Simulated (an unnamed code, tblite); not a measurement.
Series SiMe3X: gap (eV) at several levels, gas phase, relaxed structures; the unnamed code, xTB through tblite. The structures are stationary points that may keep the symmetry of their start.

| species | state | geometry | GFN1-xTB | GFN2-xTB | PBE-D4/def2-SVP | r2SCAN-D4/def2-TZVP | PBE0-D4/def2-SVP | PBE0-D4/def2-TZVP |
| --- | --- | --- | --- | --- | --- | --- | --- | --- |
| SiHMe3 (C3H10Si) | singlet | PBE-D4/def2-SVP | 7.47 | 7.00 | 7.96 | 8.55 | 10.13 | 9.56 |
| SiClMe3 (C3H9ClSi) | singlet | PBE-D4/def2-SVP | 7.49 | 6.45 | 7.37 | 8.05 | 9.59 | 9.15 |
| Si(OMe)Me3 (C4H12OSi) | singlet | r2SCAN-D4/def2-SVP | 7.42 | 7.16 | 6.53 | 7.25 | 8.92 | 8.46 |
| SiMe3(NHMe) (C4H13NSi) | singlet | PBE-D4/def2-SVP | 6.52 | 6.28 | 5.36 | 6.01 | 7.62 | 7.18 |
| SiEtMe3 (C5H14Si) | singlet | PBE-D4/def2-SVP | 7.20 | 6.97 | 7.05 | 7.55 | 9.18 | 8.62 |
| Si(eta1-allyl)Me3 (C6H14Si) | singlet | PBE-D4/def2-SVP | 4.65 | 4.63 | 5.11 | 5.41 | 7.24 | 7.06 |
| Si(NMeEt)Me3 (C6H17NSi) | singlet | PBE-D4/def2-SVP | 6.22 | 5.86 | 5.02 | 5.58 | 7.20 | 6.76 |
| SiMe3(NHtBu) (C7H19NSi) | singlet | r2SCAN-D4/def2-SVP | 6.69 | 6.32 | 5.28 | 5.84 | 7.52 | 7.08 |

Over the 8 species that have every level, the mean is 6.71 at GFN1-xTB, 6.33 at GFN2-xTB, 6.21 at PBE-D4/def2-SVP, 6.78 at r2SCAN-D4/def2-TZVP, 8.43 at PBE0-D4/def2-SVP, 7.98 at PBE0-D4/def2-TZVP. Orbital gaps grow with the share of exact exchange and aren't one observable across functionals.

The unnamed code was a development build.
